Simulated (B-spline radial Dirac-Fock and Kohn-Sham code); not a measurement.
Scattering functions of Bh⁹²⁺

System: Bh⁹²⁺ in the configuration [Ne] 3s2 3p3 (predicted ground configuration).

These are calculated numbers from an atomic code on a B-spline grid; the model is Dirac-Fock densities. f₀ is the Fourier transform of the spherical electron density, S the Waller-Hartree incoherent function, and s = sin θ/λ.

| s (Å⁻¹) | f₀ | S |
| --- | --- | --- |
| 0 | 15.000 | 0.000 |
| 0.08 | 14.996 | 0.005 |
| 0.09 | 14.995 | 0.007 |
| 0.11 | 14.992 | 0.010 |
| 0.13 | 14.989 | 0.014 |
| 0.15 | 14.985 | 0.019 |
| 0.18 | 14.978 | 0.028 |
| 0.21 | 14.970 | 0.038 |
| 0.25 | 14.958 | 0.053 |
| 0.29 | 14.944 | 0.072 |
| 0.34 | 14.923 | 0.098 |
| 0.41 | 14.888 | 0.143 |
| 0.48 | 14.846 | 0.195 |
| 0.56 | 14.792 | 0.263 |
| 0.67 | 14.703 | 0.374 |
| 0.79 | 14.591 | 0.513 |
| 0.93 | 14.438 | 0.700 |
| 1.1 | 14.225 | 0.957 |
| 1.29 | 13.954 | 1.278 |
| 1.53 | 13.568 | 1.721 |
| 1.8 | 13.087 | 2.255 |
| 2.12 | 12.471 | 2.907 |
| 2.51 | 11.685 | 3.694 |

f₀ starts at the number of electrons, 15. The sum of ⟨r²⟩ over the electrons is 0.09134 bohr².
